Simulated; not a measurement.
`[CH3][Al]([Cl])[BH]S` + NH₃ → `NBS` + `[CH3][AlH][Cl]`  (cleavage of the B–Al bond)

Isolated molecules relaxed with PBE0-D4/def2-TZVP; ΔE leaves out vibrations. CCSD(T)/CBS is the MP2 limit (def2-TZVPP, def2-QZVPP) plus CCSD(T) − MP2 in def2-TZVPP, frozen cores. This one scheme is used for every species. Functionals use def2-TZVPP. B3LYP here is the variant with VWN-RPA as its local correlation; programs differ in this. HSE06 is defined as in plane-wave codes. Each species was taken in one conformer, which may not be the lowest.

`[CH3][Al]([Cl])[BH]S`:

```xyz
10

C     1.238   -1.045    0.368
Al   -0.647   -0.697    0.018
Cl   -1.985   -2.310    0.283
B    -1.400    1.201   -0.544
S    -0.365    2.629   -0.498
H     1.466   -2.112    0.320
H     1.894   -0.522   -0.334
H     1.508   -0.701    1.373
H    -2.509    1.463   -0.905
H     0.799    2.094   -0.081
```

NH₃:

```xyz
4

N    -0.063   -0.248   -0.117
H    -0.730    0.009    0.600
H     0.851   -0.259    0.318
H    -0.058    0.499   -0.801
```

`NBS`:

Z-matrix (Å, degrees):
```
N
B 1 1.391
H 1 1.004 2 121.9
H 1 1.006 2 124.2 3 -180.0
S 2 1.816 1 120.0 3 180.0
H 2 1.194 1 119.9 3 -0.0
H 5 1.339 2 96.3 1 -180.0
```

`[CH3][AlH][Cl]`:

Cartesian coordinates in Å:
```
C -0.761 -0.549 0.023
Al 0.830 0.543 -0.159
Cl 1.490 1.687 1.480
H -1.513 -0.257 -0.717
H -1.211 -0.472 1.015
H -0.531 -1.602 -0.167
H 1.697 0.650 -1.474
```

```
             level  ΔE (kJ/mol)  difference from CCSD(T)/CBS
       LDA (SPW92)       -135.5                        -10.4
            PBE-D4       -121.6                          3.5
           BLYP-D4       -129.1                         -4.0
         r2SCAN-D4       -131.0                         -5.9
            B97M-V       -140.6                        -15.5
          B3LYP-D4       -132.5                         -7.4
        r2SCANh-D4       -132.0                         -6.9
        r2SCAN0-D4       -133.4                         -8.3
          HSE06-D4       -125.9                         -0.8
          BHLYP-D4       -137.0                        -11.9
      CAM-B3LYP-D4       -140.0                        -14.9
           ωB97M-V       -135.2                        -10.1
            B2PLYP       -135.6                        -10.5
          PBE-QIDH       -132.1                         -7.0
               PBE       -124.6                          0.5
            revPBE       -121.9                          3.2
              BLYP       -133.6                         -8.5
            r2SCAN       -132.2                         -7.1
              PBE0       -129.1                         -4.0
           r2SCANh       -133.3                         -8.2
           r2SCAN0       -134.9                         -9.8
             HSE06       -129.0                         -3.9
             BHLYP       -142.9                        -17.8
         CAM-B3LYP       -143.5                        -18.4
           LC-ωPBE       -136.7                        -11.6
RPA@PBE/def2-TZVPP       -121.8                          3.3
       HF/def2-SVP       -158.6                        -33.5
      MP2/def2-SVP       -151.9                        -26.8
     CCSD/def2-SVP       -145.5                        -20.4
  CCSD(T)/def2-SVP       -143.2                        -18.1
     HF/def2-TZVPP       -147.7                        -22.6
    MP2/def2-TZVPP       -133.1                         -8.0
SCS-MP2/def2-TZVPP       -134.3                         -9.2
CCSD(T)/def2-TZVPP       -126.3                         -1.2
     HF/def2-QZVPP       -148.1                        -23.0
    MP2/def2-QZVPP       -132.6                         -7.5
SCS-MP2/def2-QZVPP       -133.9                         -8.8
      HF/CBS(def2)       -148.2                        -23.1
     MP2/CBS(def2)       -131.9                         -6.8
    CCSD/CBS(def2)       -128.5                         -3.4
       CCSD(T)/CBS       -125.1                            0
```

Largest T1 diagnostic among the species: 0.013.

The D4 term adds +4.7 kJ/mol with B3LYP and +3.1 kJ/mol with PBE0; it sums over pairs of atoms, weighted by their polarisabilities, and B3LYP, whose exchange is more repulsive, gets the larger term. In def2-TZVPP, CCSD(T) changes the Hartree–Fock value by +21.4 kJ/mol (the triples alone add +3.4 kJ/mol) and MP2 changes it by +14.6 kJ/mol.

CCSD(T)/CBS has its own doubt, a few kJ/mol and more with outer-core shells, so smaller differences from it don't rank the levels.

Wall-clock times of runs on species here (4 to 10 atoms): CCSD(T)/def2-SVP single point (4 runs), 0.51 to 6.5 s each; BHLYP-D4/def2-TZVPP single point (4 runs), 0.97 to 6.5 s each; LC-wPBE/def2-TZVPP single point (2 runs), 0.75 to 4.8 s each; r2SCAN0-D4/def2-TZVPP single point (4 runs), 0.86 to 11 s each; MP2/def2-QZVPP single point (3 runs), 9.5 to 37 s each; PBE0-D4/def2-TZVP vibrational analysis (4 runs), 7.5 s to 4.2 min each. They ran on 2 to 4 threads of AMD EPYC 7R13 or Arm Neoverse N1 (where recorded). Some hosts were shared with other jobs. The program was a development build.
